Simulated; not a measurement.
All-electron atom: neutral radium in [Rn] 7s2 (the NIST ground configuration).

Calculated with a radial shooting solver on a logarithmic mesh with Libxc functionals: scalar-relativistic Kohn-Sham, PBEsol, spin-unpolarised, spherical densities, point nucleus; hard spherical wall at 20 bohr.

Energy parts (eV):
| part | energy |
|---|---|
| total | -679414.05 |
| kinetic | 786056.34 |
| electron-nucleus | -1709599.86 |
| Hartree | 255830.16 |
| exchange-correlation | -11700.68 |

Orbitals (lengths in bohr, moments of r in powers of bohr; <r^-3> diverges for s and p1/2; r(max) is where P^2 peaks):
orbital,occ.,eigenvalue (eV),<1/r>,<r^-3>,<r^2>,r(max)
1s,2,-104209.8,113.8,-,0.0002958,0.008774
2s,2,-19151.56,26.77,-,0.004448,0.05163
2p,6,-16130.74,22.83,39420,0.003897,0.04364
3s,2,-4750.436,9.892,-,0.02852,0.1459
3p,6,-3902.278,8.771,9397,0.03014,0.1476
3d,10,-3117.530,8.180,1084,0.02502,0.1204
4s,2,-1165.080,4.297,-,0.1334,0.3258
4p,6,-887.6911,3.815,2409,0.1544,0.3464
4d,10,-592.1006,3.443,250.5,0.1701,0.3503
4f,14,-272.5382,3.086,54.33,0.1772,0.3079
5s,2,-242.4389,1.894,-,0.5978,0.6883
5p,6,-159.5614,1.634,528.3,0.7654,0.7651
5d,10,-69.1820,1.322,42.37,1.130,0.8814
6s,2,-35.0288,0.7802,-,3.131,1.516
6p,6,-16.6039,0.6125,74.94,4.961,1.833
6d,0,-1.3269,0.3063,1.819,21.99,3.027
7s,2,-3.3071,0.2643,-,25.04,4.072
7p,0,-0.9871,0.1817,5.197,52.27,5.691

The highest occupied level is 7s at -3.307 eV. The density falls to 0.001 e/bohr^3 at r = 5.51 bohr.

Timing: the run behind this took 0.18 s of wall time on one thread (processor not recorded).
